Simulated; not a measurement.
Input (CCSD(T)/cc-pVDZ):

Input:
```yaml
crystal:
  periodic: [false, false, false]
  atoms:
    - {symbol: C, position_ang: [2.44768406, -0.67117200, 0.12171591]}
    - {symbol: C, position_ang: [1.06894206, -0.15489740, -0.04425714]}
    - {symbol: C, position_ang: [0.66875062, 1.01803227, -0.80872196]}
    - {symbol: C, position_ang: [-0.68166516, 1.10291161, -0.67569734]}
    - {symbol: C, position_ang: [-1.06795563, -0.02058435, 0.16624100]}
    - {symbol: N, position_ang: [0.00450233, -0.74983095, 0.52415237]}
    - {symbol: C, position_ang: [-2.44132115, -0.36387736, 0.60331431]}
    - {symbol: H, position_ang: [2.89402549, -0.90834528, -0.84915893]}
    - {symbol: H, position_ang: [2.44475759, -1.56559366, 0.74099482]}
    - {symbol: H, position_ang: [3.09216374, 0.08287947, 0.58467267]}
    - {symbol: H, position_ang: [1.32755804, 1.67092518, -1.36000922]}
    - {symbol: H, position_ang: [-1.34890305, 1.83915207, -1.09636062]}
    - {symbol: H, position_ang: [-2.42903290, -1.25925533, 1.22109447]}
    - {symbol: H, position_ang: [-3.09374930, -0.53198833, -0.25932467]}
    - {symbol: H, position_ang: [-2.88494462, 0.45856599, 1.17345622]}
basis:
  gaussian:
    orbitals: cc-pVDZ
magnetization: {spin_polarized: true, initial_magnetization: 1}
correlation: {method: ccsd_t, electrons: outside_noble_gas}
```

Output:

```
Functional definition: HF
integrals: 0.51 GiB planned
1270 factors; integrals over basis functions are off by at most 1.0e-3 eV
0.60 GiB of device memory are held for the factors and their scratch space
mean field: 0.99 GiB planned
mean field evaluation 1: about -7786.0810 eV, gradient 2.6e1 eV
mean field evaluation 2: about -7786.4511 eV, gradient 2.6e1 eV
mean field evaluation 4: about -7790.6106 eV, gradient 3.9e0 eV
mean field evaluation 8: about -7790.8126 eV, gradient 6.9e-1 eV
mean field evaluation 16: about -7790.8393 eV, gradient 2.0e-6 eV
mean field evaluation 32: about -7790.8277 eV, gradient 2.3e-1 eV
mean field evaluation 64: about -7788.0529 eV, gradient 8.1e-4 eV
mean field evaluation 96: about -7789.3740 eV, gradient 1.5e-1 eV
mean field evaluation 128: about -7788.0529 eV, gradient 1.2e-3 eV
mean field -7790.83933492 eV, -286.3080647379 hartree, gradient 1.9e-6 eV, S^2 0.866574; 4 other end points of the search recorded, 0 dependent functions left out
determinant -7790.83933492 eV, -286.3080647379 hartree, with singles and doubles -7818.06240587 eV, -287.3084941426 hartree
determinant -7789.37523516 eV, -286.2542600638 hartree, with singles and doubles -7816.41382843 eV, -287.2479100393 hartree
determinant -7788.05287676 eV, -286.2056642892 hartree, with singles and doubles -7815.52172878 eV, -287.2151259818 hartree
7 core orbitals not correlated
reference -7790.83933492 eV, -286.3080647379 hartree; 19, 18 occupied and 112, 113 virtual orbitals, 1270 factors
second order -25.44590465 eV of doubles, -0.00000000 eV of singles
coupled cluster: 5.37 GiB planned
cycle   1  -27.22306432 eV  change    6.6e-6 eV  update   1.8e-3
cycle   2  -27.22330843 eV  change   -2.4e-4 eV  update   1.1e-3
cycle   3  -27.22292484 eV  change    3.8e-4 eV  update   6.5e-4
cycle   4  -27.22301584 eV  change   -9.1e-5 eV  update   1.9e-4
cycle   5  -27.22363446 eV  change   -6.2e-4 eV  update   6.4e-5
cycle   6  -27.22383459 eV  change   -2.0e-4 eV  update   1.9e-5
cycle   7  -27.22383650 eV  change   -1.9e-6 eV  update   7.1e-6
coupled cluster: 5.37 GiB planned
perturbative correction -1.05374074 eV, -0.0387242579 hartree
Total energy: -7819.11691217 eV, -287.3472465343 hartree
```

The determinant is spin-contaminated: <S^2> is 0.87 against 0.75 for a pure state.
